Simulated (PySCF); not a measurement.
# ¹⁹F chemical shifts

- coordinates at the GFN2-xTB level
- NMR shieldings at PBE0/pcSseg-1/GIAO
- run in PySCF 2.14.0 with density-fitted response routines
- no solvent, no relativistic terms, one computed conformer, averaged over atoms made equivalent by symmetry, fast rotation or ring inversion

Shieldings were converted by a linear fit to measured shifts: ¹⁹F (scatter 6.0 ppm rms, 7.0 ppm with the 5 outliers that the fit left out vs CFCl3, solution or neat liquid, with a term for F on sp3 carbon). Occasional misses reach two or three times the rms, and more in compound classes unlike the fitted ones.

(1) Give the ¹⁹F shifts of `C[C@@H](CCF)CC(F)F`.

(2) Match the shifts -145.9, -176.5, -204.8, -214.2 ppm to `O=C(O)[Si@@H]([SiH3])CCF`, `F[C@]1(C#C[SiH3])C=CC1`, `F/C=C\O[SiH2]OC[SiH3]`, `C#CC1=C[C@@H](F)[SiH2]C1`.

## Answers

(1) 
| compound | environment | δ (ppm) |
| --- | --- | --- |
| [CH3:1][C@@H:2]([CH2:3][CH2:4][F:5])[CH2:6][CH:7]([F:8])[F:9] | F9: fluorine of a CF2 group | -118.8 |
| [CH3:1][C@@H:2]([CH2:3][CH2:4][F:5])[CH2:6][CH:7]([F:8])[F:9] | F8: fluorine of a CF2 group | -127.2 |
| [CH3:1][C@@H:2]([CH2:3][CH2:4][F:5])[CH2:6][CH:7]([F:8])[F:9] | F5: fluorine on an sp3 carbon | -216.6 |

(2) -145.9: F[C@]1(C#C[SiH3])C=CC1 (fluorine on an sp3 carbon); -176.5: F/C=C\O[SiH2]OC[SiH3] (vinylic fluorine); -204.8: C#CC1=C[C@@H](F)[SiH2]C1 (fluorine on an sp3 carbon); -214.2: O=C(O)[Si@@H]([SiH3])CCF (fluorine on an sp3 carbon).

Cost: 5 timed runs behind this (PBE0/pcSseg-1 NMR shielding; inputs of 15 to 20 atoms) needed 41 to 80 s of wall time each (median 72 s), on one thread of AMD EPYC or Arm Neoverse N1. The hosts were shared with other jobs.
